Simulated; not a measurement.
Program: an electronic-structure code.

Input file:

```yaml
crystal:
  lattice:
    - [11.18, 0.0, 0.0]
    - [0.0, 11.18, 0.0]
    - [0.0, 0.0, 11.18]
  atoms:
    - { symbol: Rb, position: [-0.01061398, 0.00300645, -0.00247914] }
    - { symbol: Rb, position: [0.51504032, -0.00160536, -0.00244114] }
    - { symbol: Rb, position: [-0.05635452, 0.40804106, -0.00285232] }
    - { symbol: Rb, position: [-0.02860785, 0.00671675, 0.50519667] }
    - { symbol: Rb, position: [0.25503264, 0.2479388, 0.26145393] }
    - { symbol: Rb, position: [0.53642931, 0.44968877, -0.00238807] }
    - { symbol: Rb, position: [0.53941071, -0.00907482, 0.50569414] }
    - { symbol: Rb, position: [0.73914823, 0.24719006, 0.281631] }
    - { symbol: Rb, position: [0.01894507, 0.51580194, 0.49354322] }
    - { symbol: Rb, position: [0.25568683, 0.83137789, 0.30043402] }
    - { symbol: Rb, position: [0.25492322, 0.25030709, 0.7364634] }
    - { symbol: Rb, position: [0.48691979, 0.52430576, 0.4932733] }
    - { symbol: Rb, position: [0.76317441, 0.73200293, 0.23275725] }
    - { symbol: Rb, position: [0.73878588, 0.25498648, 0.71308092] }
    - { symbol: Rb, position: [0.25511175, 0.81096282, 0.70926647] }
    - { symbol: Rb, position: [0.76357201, 0.72775984, 0.76445714] }
    - { symbol: Rb, position: [0.21800629, 0.62497385, 0.01574134] }
basis:
  ecutwfc: 420.0
kpoints:
  mp_grid: { grid: [2, 2, 2] }
hamiltonian:
  xc: pbe
  dispersion: d3bj
scf:
  occupations: { method: gaussian, width: 0.1 }
  lower_state_search: "off"
  max_iter: 50
neb:
  images: 3
  f_tol: 0.05
  max_iterations: 8
  order_check: false
  final_atoms:
    - { symbol: Rb, position: [-0.02968144, 0.02879816, -0.00175362] }
    - { symbol: Rb, position: [0.49868441, 0.01932009, -0.00158853] }
    - { symbol: Rb, position: [-0.10568169, 0.43677835, -0.00248115] }
    - { symbol: Rb, position: [0.02565858, -0.01071028, 0.49584133] }
    - { symbol: Rb, position: [0.22965402, 0.27083417, 0.23491876] }
    - { symbol: Rb, position: [0.5002505, 0.49064555, -0.00138223] }
    - { symbol: Rb, position: [0.48316291, 0.04796624, 0.50378585] }
    - { symbol: Rb, position: [0.75142169, 0.23166522, 0.28513583] }
    - { symbol: Rb, position: [0.01360863, 0.51991695, 0.49639705] }
    - { symbol: Rb, position: [0.324657, 0.76342159, 0.29752507] }
    - { symbol: Rb, position: [0.22727151, 0.27186917, 0.76374114] }
    - { symbol: Rb, position: [0.5090378, 0.47550043, 0.50284247] }
    - { symbol: Rb, position: [0.74995863, 0.7580033, 0.26085301] }
    - { symbol: Rb, position: [0.75618397, 0.23116314, 0.7108025] }
    - { symbol: Rb, position: [0.31131485, 0.76231995, 0.70840689] }
    - { symbol: Rb, position: [0.75031753, 0.75800506, 0.73746823] }
    - { symbol: Rb, position: [0.12448033, 0.69234637, 0.01012534] }
  spring: -5.0
```

Command:

```bash
$ dft run input.yaml --threads 4 --pin off --max-ram 10240MiB --backend cpu --events-out ev --progress --plain --runs-dir out
```

Problem. What does the program answer?

Solution. The input was rejected before any iteration.

```
Error: invalid value for `neb.spring`: must be finite and > 0; got -5 eV/Å²
```

Timing: the PBE-D3(BJ) path search behind this (17 atoms in its input) lasted 0.03 s of wall time on 4 threads of Intel Xeon Platinum 8488C (Sapphire Rapids). The host was shared, and the program was a development build.
